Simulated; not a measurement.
Pulling on the In1–H2 bond in H3In (SMILES [InH3]) (multiplicity 1 held, fragments rigid). Energies count from the point at 1.731 Å.
Geometry at that point (charge 0, multiplicity 1):
```tsv
atom	x (Å)	y (Å)	z (Å)
In	0.0000	0.0000	0.0000
H	0.6866	-0.4744	1.5160
H	-0.3914	1.6604	-0.2909
H	-0.2953	-1.1861	-1.2251
```

Restricted levels (R-, RO-) in cc, def2 and unpolarised 6-31G sets keep to the state of the molecule at rest. U- levels take the lowest unrestricted solution at each point, which mixes spins at long bonds. Active spaces are followed from a long bond inwards. Full CI gives the lowest state of the spin. Levels need not reach the same state.

Correlated levels freeze the cores. Filled d and f shells under p-block atoms count as core.

Codes used: unnamed code (Gaussian orbitals). Each number belongs to the level named beside it. In def2 rows elements past Kr take small-core potentials, without spin–orbit coupling.

The comparison value is 295.8 kJ/mol (FCI/def2-SVP). Full CI is exact for the correlated electrons in its own basis alone.

### Question
Order these levels by the size of their error in the energy at R = 5.538 Å, against full CI in the same basis, smallest first: U-SCS-MP2/def2-SVP, R-CCSD(T)/def2-SVP, R-SCS-MP2/def2-SVP, CASSCF(2,2)/def2-SVP. Give each level's value less the comparison value.

### Answer
U-SCS-MP2/def2-SVP (-3.9 kJ/mol), CASSCF(2,2)/def2-SVP (-21.0 kJ/mol), R-CCSD(T)/def2-SVP (-25.3 kJ/mol), R-SCS-MP2/def2-SVP (85.1 kJ/mol)

R-CCSD(T) falls below full CI at this long bond, which is a failure of coupled cluster on a closed-shell reference as the bond breaks and not the bond's true energy.

Doubts at one or more of the structures used: a spin-contaminated determinant (U-SCS-MP2/def2-SVP); other coupled-cluster roots lie near (R-CCSD(T)/def2-SVP); T1 above 0.05 (R-CCSD(T)/def2-SVP); a restricted determinant that unrestricted orbitals would lower (R-CCSD(T)/def2-SVP, R-SCS-MP2/def2-SVP).

The program is a first-principles code.
